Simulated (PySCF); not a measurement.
Al(H)2(Cl)(MeCN) (C2H5AlClN), SMILES C(C)#N.[Cl][AlH2] (of its parts, which are bonded in the computed structure), neutral, multiplicity 1.

Geometry optimised at B3LYP-D3(BJ)/def2-SVP. The structure was generated by enumeration; whether it is a known compound was not checked.

Two levels are set side by side: PBE/def2-TZVP (PySCF) and ωB97X/def2-TZVP (PySCF). Same geometry, gas phase. Differences are taken from unrounded values.

```tsv
quantity	ωB97X
orbital gap (eV)	10.77
highest occupied level (eV)	-9.67
lowest empty level (eV)	1.10
dipole moment (D)	9.18
mean polarisability (bohr³)	67.8
```

### Question
What does PBE give, and how far is it from ωB97X? (Estimate from the structure and the level; the computed values follow.)

### Answer

```csv
quantity,PBE,PBE minus ωB97X
orbital gap (eV),3.79,-6.98
highest occupied level (eV),-5.99,3.68
lowest empty level (eV),-2.20,-3.30
dipole moment (D),8.77,-0.41
mean polarisability (bohr³),74.0,6.2
```

PBE's occupied levels lie high since its potential decays too fast outside the molecule; exact exchange lowers them and widens the gap. Loosely held outer electrons make PBE densities more polarisable. Differences between two approximate levels are no errors against the true value.

Rough cost on one machine, each run with all the roots and properties that it gave: ωB97X against PBE within a factor of 2.
